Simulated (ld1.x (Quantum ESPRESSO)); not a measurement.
PBE PAW dataset for Fm, non-relativistic all-electron reference.

- Element: Fm (Z = 100)
- Generator: ld1.x (Quantum ESPRESSO) 7.5
- Type: PAW
- Functional: PBE
- Relativity: non-relativistic
- Frozen core: [Xe] 4f14 5d10
- Valence charge: 22
- Reference configuration: 5f12 6s2 6p6 6d0 7s1 7p1
- Partial waves: 6s (bound): rcut 2.90, rcutus 3.15 bohr; 7s (bound): rcut 2.90, rcutus 3.15 bohr; 6p (bound): rcut 2.25, rcutus 2.60 bohr; 7p (bound): rcut 2.25, rcutus 2.60 bohr; 6d (bound, empty): rcut 3.30, rcutus 3.50 bohr; 6d channel at 0.5 Ry: rcut 3.30, rcutus 3.50 bohr; 5f (bound): rcut 1.25, rcutus 1.45 bohr; 5f channel at -0.05 Ry: rcut 1.25, rcutus 1.45 bohr
- Local potential: all-electron potential smoothed inside 2.20 bohr (lloc = -1)
- Core correction: a·sin(br)/r model core, default radius (core density twice the valence density)
- Augmentation charge: GAUSS, radius 0.90 bohr

Poles of the logarithmic derivatives, all-electron (AE) and pseudo (PS). s: poles at -3.0, 1.0 (AE) and -3.0, 0.9 (PS) Ry. p: poles at -1.7, 1.7 (AE) and -1.7, 1.7 (PS) Ry. d: poles at 0.1, 3.2 (AE) and 0.1, 2.3 (PS) Ry. f: poles at -1.1, 2.0 (AE) and -1.1, 2.0 (PS) Ry. Test radius 3.81 bohr.

* Configuration tests: test run stopped at test 1 of 7 (negative rho)
* Lowest eigenvalue of the overlap operator: -0.94 (d channel); it is negative, so in a basis up to 400 Ry S is not positive definite and the file is unfit for use

The ghost test of this file was not conclusive. Its overlap operator is not positive definite in a basis up to 400 Ry (lowest eigenvalue s -0.01, p -0.03, d -0.94), so the file is unfit for use: the generalised eigenproblem breaks down once the basis is large enough, and its test numbers describe a broken file.

Cost: the calculation behind this took 2.3 s of wall time on one thread (processor not recorded).
